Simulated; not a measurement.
PBE against PBE0 for CH6Si3, multiplicity 1. Each level is taken at its own relaxed geometries (where no basis is named, def2-TZVP; DFT functionals carry a dispersion term only where D3 is named).

The structure compared is the lowest at PBE0 among those that both levels reach and that pass the checks made (modes over 15 cm⁻¹, clear bonding, no singlet with degenerate open orbitals and, where defined, T1 under 0.022 for singlets or 0.03 for open shells and <S²> within 0.1 of the pure value). Its geometry at PBE0:

```xyz
10

Si     1.5226    -0.0655    -0.5245
Si     0.4937    -1.5635     1.0620
C     -1.0942    -0.7852     0.3413
Si    -0.4235     0.9839     0.2039
H      1.2550    -0.5289    -1.9190
H      2.8935     0.5005    -0.4267
H     -1.2005    -1.0815    -0.7141
H     -2.0245    -0.9988     0.8680
H     -0.2436     1.5830     1.5574
H     -1.2394     1.9342    -0.6024
```
Charge 0, spin multiplicity 1.

```json
[
 {"quantity": "[SiH2]=[Si]1C[SiH2]1 (C1) above C1[Si][SiH2][SiH2]1 (C1) (kcal/mol)", "PBE": "13.9", "PBE0": "17.7", "PBE − PBE0": "-3.8"},
 {"quantity": "C[SiH]1[SiH]=[SiH]1 (Cs) above C1[Si][SiH2][SiH2]1 (C1) (kcal/mol)", "PBE": "0.6", "PBE0": "2.5", "PBE − PBE0": "-1.9"},
 {"quantity": "[SiH3][Si]1=C[SiH2]1 (Cs) above C1[Si][SiH2][SiH2]1 (C1) (kcal/mol)", "PBE": "15.6", "PBE0": "17.6", "PBE − PBE0": "-2.0"},
 {"quantity": "mean C–H bond (Å)", "PBE": "1.102", "PBE0": "1.096", "PBE − PBE0": "+0.006"},
 {"quantity": "mean C–Si bond (Å)", "PBE": "1.917", "PBE0": "1.903", "PBE − PBE0": "+0.014"},
 {"quantity": "mean Si–H bond (Å)", "PBE": "1.499", "PBE0": "1.490", "PBE − PBE0": "+0.009"},
 {"quantity": "shortest Si–Si bond (Å)", "PBE": "2.347", "PBE0": "2.328", "PBE − PBE0": "+0.019"},
 {"quantity": "longest Si–Si bond (Å)", "PBE": "2.412", "PBE0": "2.412", "PBE − PBE0": "0.000"},
 {"quantity": "highest mode (cm⁻¹)", "PBE": "3054", "PBE0": "3135", "PBE − PBE0": "-81"},
 {"quantity": "harmonic zero-point energy (kcal/mol)", "PBE": "36.16", "PBE0": "37.51", "PBE − PBE0": "-1.35"}
]
```

Energy differences are electronic, without zero-point terms. The ab initio and DFT runs are restricted. Only some starts were tried; other isomers or loose complexes may lie lower. Modes are matched by rank, not by symmetry. 

PBE0 is itself an approximate functional, so these are differences between two approximations. Differences are taken before rounding.
Bonds are judged by distance (1.2 times the sum of covalent radii, 1.32 for bridging hydrogen, 1.5 where pieces are held stiffly; atoms across a flat four-ring of two O, N, S or halogen bridges, and doubly bridged s-block atoms, are not joined).
